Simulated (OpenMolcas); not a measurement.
**At³⁺: effect of the basis set**

* Program: OpenMolcas
* Method: RASSCF
* Active space: 2 electrons in 9 orbitals (RAS2 6p; RAS3 6d 7s, at most 1 electron)
* State averaging: 2S+1 = 3 even, 3 roots; 2S+1 = 1 even, 6 roots; 2S+1 = 3 odd, 18 roots; 2S+1 = 1 odd, 18 roots
* Spin-orbit coupling: RASSI with atomic mean-field integrals over the reference wave functions, term energies averaged over their components

A. ANO-RCC-VQZP [9s8p6d4f3g], DKH2, point nucleus; cost of the order of 40 core-seconds
B. ANO-R3 [9s8p6d3f3g2h], X2C, finite nucleus; cost roughly 60 core-seconds
C. ANO-RCC [11s10p9d6f4g], DKH2, point nucleus; cost about 70 core-seconds

Energies in cm⁻¹ above 6s² 6p² ³P₀.

```json
{"Level": "6s² 6p² ³P₀", "A": "0.0", "B": "0.0", "C": "0.0"}
{"Level": "6s² 6p² ³P₁", "A": "21160", "B": "21476", "C": "21756"}
{"Level": "6s² 6p² ³P₂ [54 %]", "A": "27640", "B": "28000", "C": "28324"}
{"Level": "6s² 6p² ¹D₂ [54 %]", "A": "54138", "B": "54816", "C": "55425"}
{"Level": "6s² 6p² ¹S₀", "A": "70827", "B": "71527", "C": "72164"}
{"Level": "6s² 6p 6d ³F°₂", "A": "132603", "B": "134782", "C": "133029"}
{"Level": "6s² 6p 7s ³P°₀", "A": "141137", "B": "142219", "C": "140851"}
{"Level": "6s² 6p 7s ³P°₁ [57 %]", "A": "141204", "B": "142393", "C": "140892"}
{"Level": "6s² 6p 6d ³F°₃ [73 %]", "A": "142130", "B": "145137", "C": "141835"}
{"Level": "6s² 6p 6d ³D°₁ [56 %]", "A": "146931", "B": "150355", "C": "146439"}
{"Level": "6s² 6p 6d ³F°₄", "A": "163766", "B": "166603", "C": "164514"}
{"Level": "6s² 6p 7s ³P°₂", "A": "169787", "B": "171151", "C": "170312"}
{"Level": "6s² 6p 6d ³D°₃ [70 %]", "A": "170400", "B": "174079", "C": "170733"}
{"Level": "6s² 6p 7s ¹P°₁ [55 %]", "A": "170864", "B": "172680", "C": "171283"}
{"Level": "6s² 6p 6d ³P°₀", "A": "172050", "B": "175370", "C": "172735"}
{"Level": "6s² 6p 6d ³P°₁ [74 %]", "A": "172549", "B": "175774", "C": "173150"}
{"Level": "6s² 6p 6d ¹F°₃", "A": "186086", "B": "191593", "C": "184950"}
{"Level": "6s² 6p 6d ¹P°₁", "A": "189814", "B": "194494", "C": "188511"}
```

Among A to C the level of the table that moves most is 6s² 6p 6d ¹F°₃, by 6600 cm-1 (lowest in C, highest in B).

ANO sets are built for valence states and can reach diffuse excited orbitals poorly, and with the s shell closed the s pⁿ⁺¹ terms that mix with these levels are absent. Spin-orbit splittings of 6p shells tend to come out small when the coupling is added on scalar orbitals. With the s shell closed, the reference lacks s² → p² mixing. Only configurations of the active space appear. The table leaves out levels that lie high or whose names do not pair safely across all columns.

A share in square brackets marks a mixed level and gives the weight of the term that names it, the lowest over the columns. ° marks odd parity.

Hardware used for the timed runs behind this: one thread of Intel Xeon 6975P-C (Granite Rapids), where recorded. Some hosts were shared with other jobs.
